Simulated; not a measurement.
Reactions of `[SiH3]C[SeH]`.

Calculated with an electronic-structure code (gas phase, PBE0-D4/def2-TZVP geometries, no zero-point term in ΔE). CBS: MP2 limit from def2 TZ/QZ plus the TZ coupled-cluster correction, frozen cores. This one scheme is used for every species. DFT in def2-TZVPP. Elements past krypton have def2 core potentials. For Ga, Ge, Se, Sn, Te outer-core shells are correlated without core-valence functions, which leaves a few kJ/mol of doubt a bond. Scalar relativity is left out up to krypton. Each species was taken in one conformer, which may not be the lowest.

```
                                                        reaction  B97M-V (kcal/mol)  RPA@PBE/def2-TZVPP (kcal/mol)  B2PLYP (kcal/mol)
   `[SiH3]C[SeH]` + `[OH][GeH3]` → `[OH][GeH2][SeH]` + `C[SiH3]`              -28.7                          -26.1              -29.2
             `[SiH3]C[SeH]` + `C=NCS` → `C=NCS[SiH3]` + `C[SeH]`              -15.4                          -13.2              -14.5
 `[SiH3]C[SeH]` + `[SiH3][TeH]` → `[SiH3][SiH2][TeH]` + `C[SeH]`               -3.8                           -1.4               -1.9
         `[SiH3]C[SeH]` + `CC(C)=N` → `CC(=N)C[SeH]` + `C[SiH3]`               -1.2                           -1.0               -0.8
    `[SiH3]C[SeH]` + `[OH][GaH2]` → `[SiH3][O][GaH2]` + `C[SeH]`              -25.4                          -24.7              -25.9
         `[SiH3]C[SeH]` + `C1=NCC1` → `[SeH]C1CC=N1` + `C[SiH3]`               -3.7                           -2.8               -3.1
   `[SiH3]C[SeH]` + `[OH][SnH3]` → `[OH][SnH2][SeH]` + `C[SiH3]`              -32.2                          -29.3              -33.5
   `[SiH3]C[SeH]` + `C=CC=[Se]` → `C=CC(=[Se])[SeH]` + `C[SiH3]`              -10.6                           -7.2               -8.9
`[SiH3]C[SeH]` + `C[SiH](F)Cl` → `C[Si](F)(Cl)[SeH]` + `C[SiH3]`              -28.9                          -24.3              -26.9
             `[SiH3]C[SeH]` + `CBNC` → `CNB(C)[SiH3]` + `C[SeH]`                2.3                            3.8                4.3
```

Question: Give the CCSD(T)/CBS values in the same order. (An estimate is asked.)

Answer: the program gave: -28.3, -14.2, -2.0, -0.7, -24.1, -3.0, -33.8, -7.5, -27.3, 4.4 kcal/mol.

Largest T1 diagnostic: 0.018, for `C=CC=[Se]`.

Wall times of runs on species here (5 to 15 atoms): PBE0-D4/def2-TZVPP single point (23 runs), 0.4 to 7.5 s each; B97M-V/def2-TZVPP single point (23 runs), 1.1 to 20 s each; PBE0-D4/def2-TZVP relaxation (23 runs), 2.2 s to 2.1 min each; CCSD(T)/def2-TZVPP single point (23 runs), 2.5 s to 17 min each; PBE0-D4/def2-TZVP vibrational analysis (23 runs), 11 s to 5.4 min each. They ran on 2 to 4 threads of various Arm Neoverse and Intel Xeon processors (where recorded). Some hosts were shared, so the times are rough. The program was a development build.
